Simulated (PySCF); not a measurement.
Bonds (- single, = double, # triple, : aromatic): Cl1-B2 1.753 Å, B2-Cl3 1.753 Å, B2-C4 1.541 Å, C4:C5 1.401 Å, C5:C6 1.383 Å, C6:C7 1.388 Å, C7:C8 1.388 Å, C8:C9 1.383 Å, C9:C4 1.401 Å. C5 carries H10; C6 carries H11; C7 carries H12; C8 carries H13; C9 carries H14.

Geometry: PBE0-D3(BJ)/def2-TZVP; GIAO shifts from PySCF 2.14, gas phase, non-relativistic, averaged over equivalent atoms.

At KT3/pcSseg-2 (408 basis functions, 3.3 min wall time (6.5 min CPU) on 2 threads of an Intel Xeon, shared host):
```json
{"atoms": "Cl1/Cl3", "δ (ppm)": "217.1"}
{"atoms": "B2", "δ (ppm)": "51.5"}
{"atoms": "C5/C9", "δ (ppm)": "135.3"}
{"atoms": "C7", "δ (ppm)": "133.0"}
{"atoms": "C4", "δ (ppm)": "131.7"}
{"atoms": "C6/C8", "δ (ppm)": "126.0"}
{"atoms": "H10/H14", "δ (ppm)": "8.38"}
{"atoms": "H12", "δ (ppm)": "7.65"}
{"atoms": "H11/H13", "δ (ppm)": "7.51"}
```

Scale: 35Cl (σref 942.39) against HCl; 11B (σref 98.26) against BF3·OEt2; 13C (σref 183.24) and 1H (σref 31.63) vs TMS (reference shieldings calculated alike).

**Question.** What do these become at wB97X-D/pcSseg-2?

**Answer.** 
| atoms | δ at wB97X-D/pcSseg-2 | change |
| --- | --- | --- |
| Cl1/Cl3 | 205.8 | -11.3 |
| B2 | 58.0 | +6.5 |
| C5/C9 | 150.4 | +15.1 |
| C7 | 147.4 | +14.4 |
| C4 | 143.4 | +11.7 |
| C6/C8 | 138.6 | +12.6 |
| H10/H14 | 8.73 | +0.35 |
| H12 | 8.02 | +0.37 |
| H11/H13 | 7.83 | +0.32 |

Scale: HCl for 35Cl (σref 940.66); 11B (σref 99.58) vs BF3·OEt2; 13C (σref 186.29), 1H (σref 31.63) against TMS (reference shieldings calculated alike).

The largest change is at C5/C9 (aromatic CH). Cost: 408 basis functions, 3.5 min wall time (7 min CPU) on 2 threads of an Intel Xeon, shared host. The order of the carbon signals is the same at both levels.

A carbon bonded to boron is broadened by the quadrupolar boron nucleus and is often missing from a measured spectrum.
